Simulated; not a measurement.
`C[SiH2][Si](F)(F)F` + `[NH2][ZnH]` → `C[SiH2][NH][ZnH]` + `F[SiH](F)F`  (cleavage of the Si–Si bond)

Calculated with an electronic-structure code (gas phase, PBE0-D4/def2-TZVP geometries, no zero-point term in ΔE). CCSD(T)/CBS adds triple-zeta CCSD(T) − MP2 to the extrapolated MP2 energy (def2 sets, frozen cores). Functionals use def2-TZVPP. B3LYP here is the variant with VWN-RPA as its local correlation; programs differ in this. Scalar relativity is left out up to krypton. Each species was taken in one conformer, which may not be the lowest.

`C[SiH2][Si](F)(F)F`:

Z-matrix (Å, degrees):
```
C
Si 1 1.871
H 1 1.092 2 110.8
H 1 1.092 2 110.8 3 -120.2
H 1 1.092 2 110.4 3 119.9
Si 2 2.331 1 110.0 3 60.2
H 2 1.487 1 111.8 3 -58.8
H 2 1.487 1 111.8 3 179.1
F 6 1.583 2 113.0 1 -179.9
F 6 1.585 2 111.8 1 -59.5
F 6 1.585 2 111.8 1 59.6
```

`[NH2][ZnH]`:

```xyz
5

N    -0.668    0.434   -0.250
Zn    0.648   -0.683    0.316
H    -0.683    0.751   -1.208
H    -0.978    1.189    0.344
H     1.682   -1.692    0.798
```

`C[SiH2][NH][ZnH]`:

Cartesian coordinates in Å:
```
C -0.889 1.153 0.131
Si -0.700 -0.547 -0.627
N 0.829 -1.176 -0.175
Zn 2.079 -0.356 0.868
H -0.842 1.112 1.223
H -1.857 1.584 -0.139
H -0.115 1.838 -0.225
H -0.852 -0.436 -2.110
H -1.829 -1.411 -0.163
H 1.057 -2.096 -0.523
H 3.118 0.334 1.739
```

`F[SiH](F)F`:

Cartesian coordinates in Å:
```
F 1.352 0.630 0.452
Si -0.025 0.030 -0.012
F -0.637 -0.783 1.188
F 0.246 -0.970 -1.195
H -0.936 1.092 -0.433
```

| level | ΔE (kJ/mol) | difference from CCSD(T)/CBS |
| --- | --- | --- |
| revPBE-D4 | -54.4 | 23.6 |
| r2SCANh-D4 | -71.6 | 6.4 |
| BHLYP-D4 | -79.8 | -1.8 |
| ωB97M-V | -76.1 | 1.9 |
| BLYP | -59.7 | 18.3 |
| B3LYP | -67.8 | 10.2 |
| MP2/def2-TZVPP | -89.0 | -11.0 |
| CCSD(T)/def2-TZVPP | -80.6 | -2.6 |
| MP2/def2-QZVPP | -87.9 | -9.9 |
| HF/CBS(def2) | -94.2 | -16.2 |
| CCSD(T)/CBS | -78.0 | 0 |

Problem. What do rigid-rotor, harmonic-oscillator terms from PBE0-D4/def2-TZVP frequencies (298.15 K, 1 bar) make of the CCSD(T)/CBS value? (Estimate.)

Solution. Computed: ΔZPE = -1.4 kJ/mol, ΔH = -82.3 kJ/mol, ΔS = -15 J/(mol·K), ΔG = -77.8 kJ/mol. Modes under 50 cm⁻¹ make the entropy rough.

Largest T1 diagnostic among the species: 0.016.

From PBE to PBE0 (25 % exact exchange), in def2-TZVPP and without D4, ΔE moves by −10.2 kJ/mol. At CCSD(T), def2-SVP lies −11.0 kJ/mol from the extrapolated value and def2-TZVPP −2.6 kJ/mol. Leaving LDA and LC-ωPBE aside and taking each functional with its dispersion term where it has one, the values, not all of them listed here, spread over 29.1 kJ/mol, from BHLYP-D4 to PBE-D4. LDA lies −6.7 kJ/mol from PBE without D4.

Wall times of runs on species here (5 to 11 atoms): revPBE-D4/def2-TZVPP single point (4 runs), 0.9 to 2.8 s each; LC-wPBE/def2-TZVPP single point (2 runs), 2 to 2.3 s each; r2SCANh-D4/def2-TZVPP single point (4 runs), 2.3 to 6.5 s each; B97M-V/def2-TZVPP single point (4 runs), 3.5 to 10 s each; PBE0-D4/def2-TZVP relaxation (4 runs), 9 to 52 s each; CCSD(T)/def2-TZVPP single point (2 runs), 25 s to 4.2 min each. They ran on 2 to 4 threads of Intel Xeon Platinum 8488C (where recorded). Some hosts were shared, and the program was a development build.
